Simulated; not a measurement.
The same hydrolysis along the group F, Cl, Br.

Computed with an electronic-structure code on PBE0-D4/def2-TZVP structures; ΔE is electronic, products minus reactants. CCSD(T)/CBS adds triple-zeta CCSD(T) − MP2 to the extrapolated MP2 energy (def2 sets, frozen cores). This one scheme is used for every species. DFT in def2-TZVPP. B3LYP here is the variant with VWN-RPA as its local correlation; programs differ in this. For Br outer-core shells are correlated without core-valence functions, which leaves a few kJ/mol of doubt a bond. Scalar relativity is left out up to krypton. One conformer a species, not always the lowest.

| reaction | B3LYP-D4 (kJ/mol) | r2SCAN-D4 (kJ/mol) | HF/CBS(def2) (kJ/mol) | MP2/CBS(def2) (kJ/mol) |
| --- | --- | --- | --- | --- |
| `C[S][Zn][F]` + H₂O → `C[S][Zn][OH]` + H–F | 36 | 35 | 50 | 29 |
| `C[S][Zn][Cl]` + H₂O → `C[S][Zn][OH]` + HCl | 95 | 94 | 117 | 98 |
| `C[S][Zn][Br]` + H₂O → `C[S][Zn][OH]` + HBr | 110 | 109 | 135 | 116 |

Task: Give the CCSD(T)/CBS values in the same order. (Estimate.)

Result: the program gave: 34, 99, 116 kJ/mol.

Largest T1 diagnostic: 0.015, for `C[S][Zn][OH]`.

Wall-clock times of runs on species here (2 to 8 atoms): CCSD(T)/def2-TZVPP single point (4 runs), 0.25 to 0.89 s each on 2 threads; PBE0-D4/def2-TZVP relaxation (8 runs), 0.65 to 35 s each on 2 to 4 threads. They ran on various AMD EPYC, Arm Neoverse and Intel Xeon processors (where recorded). Some hosts were shared with other jobs. The program was a development build.
